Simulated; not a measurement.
Species: Nb I. Configuration: [Kr] 4d(up 3, down 1) 5s(up 0.5, down 0.5) (fractional occupations, a model configuration).

Calculated with a radial shooting solver on a logarithmic mesh with Libxc functionals: scalar-relativistic Kohn-Sham, PBE, spin-polarised, spherical densities, point nucleus.

Energy parts (hartree):
total: -3819.63297
kinetic: 3932.82939
electron-nucleus: -9202.42145
Hartree: 1568.65221
exchange-correlation: -118.69313

Orbitals (lengths in bohr, moments of r in powers of bohr; <r^-3> diverges for s and p1/2):
orbital	occ.	eigenvalue (hartree)	<r^-3>
1s up	1	-691.1981	-
1s down	1	-691.1983	-
2s up	1	-96.67996	-
2s down	1	-96.67409	-
2p up	3	-86.32432	2346
2p down	3	-86.32002	2346
3s up	1	-16.12815	-
3s down	1	-16.12508	-
3p up	3	-12.74330	383.9
3p down	3	-12.73987	383.8
3d up	5	-7.21163	50.50
3d down	5	-7.20623	50.49
4s up	1	-2.15878	-
4s down	1	-2.12363	-
4p up	3	-1.28400	51.61
4p down	3	-1.24383	52.34
4d up	3	-0.12883	2.824
4d down	1	-0.08718	2.701
5s up	0.5	-0.15606	-
5s down	0.5	-0.13230	-

The highest occupied level is 4d down at -2.372 eV. Spin moment in Bohr magnetons: 2.

Cost: the calculation behind this took 0.33 s (wall time) on one thread (processor not recorded).
